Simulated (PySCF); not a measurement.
Ionising AtF

PBE0; basis At def2-SVP with ECP60, F def2-SVP; scalar-relativistic core potentials; PySCF 2.14. Neutral (UKS): singlet (closed shell), Re = 2.037 Å, ωe = 590 cm⁻¹, De = 2.53 eV, HOMO -7.64 eV, LUMO -3.57 eV.

AtF⁺ (UKS): doublet (π ↑), Re = 1.977 Å, ωe = 663 cm⁻¹. The energies at the minima are -362.11337 hartree for AtF and -361.73625 for AtF⁺.

Task: Work out the adiabatic ionisation energy, without and with harmonic zero-point energies (1 hartree = 27.2114 eV, 1 eV = 8065.5 cm⁻¹), and the change of the bond length.

Result: At PBE0: 0.37712 hartree = 10.262 eV between the minima; the zero-point term (663.0 − 590.0)/2 cm⁻¹ = +0.005 eV makes it 10.266 eV. Re changes by -6.0 pm against the neutral. Minus the HOMO energy is 7.64 eV, -2.62 eV from the value between the minima; self-interaction puts the Kohn–Sham level too high, less so with exact exchange. The electron leaves a π orbital, and the shorter bond of the ion fits an antibonding orbital, or a change in how ionic the bond is.

Spin–orbit coupling is left out, which matters for elements this heavy, above all for dissociation energies. States were picked by a PBE0 search and need not be the measured ground states.
